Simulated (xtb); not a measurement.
C$_{4}$H$_{9}$KO, singlet, geometry from GFN2-xTB (such geometries of metal compounds can be far from the true shape).

The xtb input:
```
$ xtb mol.xyz --gfn 1 --etemp 1000 --json

# file mol.xyz
15

K      1.42150951     1.48499079     0.73572327
O     -0.31261562     0.24102951     0.76644815
C     -0.61612927    -0.60075879    -0.24875327
C      0.48404431    -1.66485134    -0.47729857
C     -1.93081770    -1.35373098     0.08543984
C     -0.83564189     0.14746532    -1.58549659
H      0.19566226    -2.36992852    -1.25270589
H      0.65150206    -2.20641898     0.45048608
H      1.41971964    -1.17615587    -0.77285994
H     -1.79500257    -1.90315599     1.01177710
H     -2.20560725    -2.04063305    -0.71067068
H     -2.72408869    -0.62724793     0.23158299
H      0.09092361     0.64867127    -1.88870787
H     -1.60956039     0.89868371    -1.44822660
H     -1.14003719    -0.53562096    -2.37435093
```

Give the dipole moment at the level GFN1-xTB (xtb).

7.90 D

What is the computed HOMO-LUMO gap (GFN1-xTB)?

3.74 eV

Estimate the Mulliken partial charges in atom order that GFN1-xTB returns for this input.

K1 0.54, O2 -0.74, C3 0.29, C4 -0.11, C5 -0.11, C6 -0.11, H7 0.02, H8 0.04, H9 0.02, H10 0.03, H11 0.01, H12 0.03, H13 0.02, H14 0.04, H15 0.02

Estimate the total energy (a free energy at this electronic temperature) that GFN1-xTB returns for this input.

-18.3746 Eh
